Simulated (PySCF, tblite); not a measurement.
Compound: C6H11NOSi.
SMILES: `C[SiH2]CCc1ncco1`

Jobs on this species (20 atoms, 76 electrons) with PySCF (density fitting) and tblite. Hardware of each: Arm Neoverse V2, one thread, shared host. Times come from a shared host and carry two figures at best.

| level and settings | work | basis functions | SCF cycles | wall time |
| --- | --- | --- | --- | --- |
| PBE0/pcSseg-1 | shieldings, ring-centre shieldings, charges and field gradients, density and orbital grids written | 215 | ? | ? |
| GFN2-xTB | Hessian by finite differences | – | – | – |
| GFN2-xTB | L-BFGS relaxation | – | – | – |

Question: Fill in the missing figures.

Answer: 
- PBE0/pcSseg-1; shieldings, ring-centre shieldings, charges and field gradients, density and orbital grids written: 44 s, 14 SCF cycles

---

C3H8F3PSi2.
SMILES: `FC(F)(F)[C@@H]1[C@H]([SiH3])P1[SiH3]`

Jobs on this species (17 atoms, 96 electrons) with PySCF (density fitting) and tblite. Hardware of each: one thread, Arm Neoverse V1 (aarch64), no GPU (shared host). Times come from a shared host and carry two figures at best.

```csv
level and settings,work,basis functions,SCF cycles,wall time
PBE0/pcSseg-1,"shieldings, ring-centre shieldings, charges and field gradients",214,?,?
GFN2-xTB,Hessian by finite differences,–,–,–
GFN2-xTB,L-BFGS relaxation,–,–,–
```

**Question.** Fill in the missing figures.

**Answer.** 
- PBE0/pcSseg-1; shieldings, ring-centre shieldings, charges and field gradients: 41 s, 14 SCF cycles

---

Compound: C₄H₇BrOSi₂.
SMILES: `C#C[C@@H]1[SiH2]CO[Si@@H]1Br`

Jobs on this species (15 atoms, 102 electrons) with PySCF (density fitting) and tblite. Hardware of each: one thread, Intel Xeon at 2.50 GHz (x86_64), no GPU, on a shared host. Other jobs ran on the host; a repeat could differ by tens of per cent or more.

| level and settings | work | basis functions | SCF cycles | wall time |
| --- | --- | --- | --- | --- |
| GFN2-xTB | L-BFGS relaxation | – | – | – |
| GFN2-xTB | Hessian by finite differences | – | – | – |
| PBE0/pcSseg-1 | shieldings, ring-centre shieldings, charges and field gradients | 209 | 12 | 2.0 min |

Fill in the missing figures.

---

C₅H₈BClF₂.
SMILES: `FB(Cl)C[C@H]1C[C@@H](F)C1`

Jobs on this species (17 atoms, 78 electrons) with PySCF (density fitting) and tblite. Hardware of each: one thread, Arm Neoverse N1 (aarch64), no GPU, shared host. Other jobs ran on the host; a repeat could differ by tens of per cent or more.

```
level and settings                                                             work  basis functions  SCF cycles  wall time
     PBE0/pcSseg-1  shieldings, ring-centre shieldings, charges and field gradients              200           ?          ?
          GFN2-xTB                                                L-BFGS relaxation                –           –          –
          GFN2-xTB                                    Hessian by finite differences                –           –          –
```

Q: Fill in the missing figures.

A: 
- PBE0/pcSseg-1; shieldings, ring-centre shieldings, charges and field gradients: 61 s, 12 SCF cycles

---

Species: C₅H₈ClF₃Ge.
SMILES: `Cl[C@@H]1C[C@@H](CC(F)(F)F)[GeH2]1`

Jobs on this species (18 atoms, 114 electrons) with PySCF (density fitting) and tblite. Hardware of each: an Arm Neoverse V1 with one thread, no GPU (shared host). Other jobs ran on the host; a repeat could differ by tens of per cent or more.

| level and settings | work | basis functions | SCF cycles | wall time |
| --- | --- | --- | --- | --- |
| GFN2-xTB | Hessian by finite differences | – | – | – |
| GFN2-xTB | L-BFGS relaxation | – | – | – |
| PBE0/pcSseg-1 | shieldings, ring-centre shieldings, charges and field gradients | 241 | 12 | 71 s |

Task: Fill in the missing figures.

Result: 
